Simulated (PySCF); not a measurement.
# Where the electron goes

Species: C5H4ClN.
Numbering: `[Cl:1][c:2]1[cH:3][cH:4][cH:5][n:6][cH:7]1` (hydrogens: H8 on C3; H9 on C4; H10 on C5; H11 on C7)

The calculation used PySCF, TDDFT CAM-B3LYP/def2-SVPD, vertical, gas phase, core orbitals frozen in the response. Isolated species at its GFN2-xTB geometry, gas phase.

Frontier orbitals with the atoms that hold most of them (Löwdin shares over 4%, at most four atoms; ? is withheld):

| orbital | ε (eV) | atoms |
| --- | --- | --- |
| HOMO-3 | -10.83 | Cl1 80%, C2 8% |
| HOMO-2 | -9.92 | C3 26%, C4 23%, N6 18%, C7 10% |
| HOMO-1 | -9.17 | ? |
| HOMO | -8.81 | ? |
| LUMO | -0.11 | C3 24%, N6 22%, C4 12%, C2 12% |
| LUMO+1 | 0.22 | C2 19%, C5 18%, C4 18%, C7 17% |
| LUMO+2 | 1.22 | Cl1 25%, C4 14%, H9 11%, C3 11% |

**Question.** Which atoms hold the HOMO, and with what shares?

**Answer.** Cl1 (bonded to C) 25%; C2 (bonded to 2 C and Cl) 20%; C5 (bonded to C, N and H) 17%; C7 (bonded to C, N and H) 14%. By element: carbon 50% or more, chlorine 25%.

**Question.** Give the leading atoms of the HOMO-1.

**Answer.** N6 (bonded to 2 C) 58%; C7 (bonded to C, N and H) 11%; C5 (bonded to C, N and H) 10%; C4 (bonded to 2 C and H) 5%. By element: nitrogen 58%, carbon 26% or more.

**Question.** How does S1 compare with the orbital gap of 8.70 eV?

**Answer.** S1 is at 5.04 eV (f = 0.0046), 3.66 eV below the gap, made of HOMO-1→LUMO (97%). Its leading pair isn't HOMO and LUMO; the energies of that pair differ by 9.06 eV. Without the coupling terms of the response equations the lowest excitation would equal the gap.

**Question.** Give energy, strength and leading configuration of S1, S2, S3, S4 and S7, and follow the Löwdin shares of the leading atoms from the occupied to the empty orbital.

**Answer.** 
- S1 (5.04 eV, f 0.0046), HOMO-1→LUMO (97%): N6 58% → 22%, C7 11% → at most 12%, C3 at most 5% → 24%
- S2 (5.39 eV, f 0.0000), HOMO-1→LUMO+1 (98%): N6 58% → at most 18%, C7 11% → 17%, C2 at most 5% → 19%, C5 10% → 18%
- S3 (5.40 eV, f 0.049), HOMO→LUMO (78%): Cl1 25% → at most 12%, C2 20% → 12%, C3 at most 15% → 24%, N6 at most 15% → 22%
- S4 (6.15 eV, f 0.122), HOMO→LUMO+1 (77%): Cl1 25% → at most 18%, C2 20% → 19%, C5 17% → 18%
- S7 (7.26 eV, f 0.427), HOMO-2→LUMO+1 (73%): C3 26% → at most 18%, C4 23% → 18%, C2 at most 10% → 19%, C5 at most 10% → 18%

Löwdin shares depend on the basis, the more so with diffuse functions.

The run took 17 s on one thread of an x86-64 server (shared host).
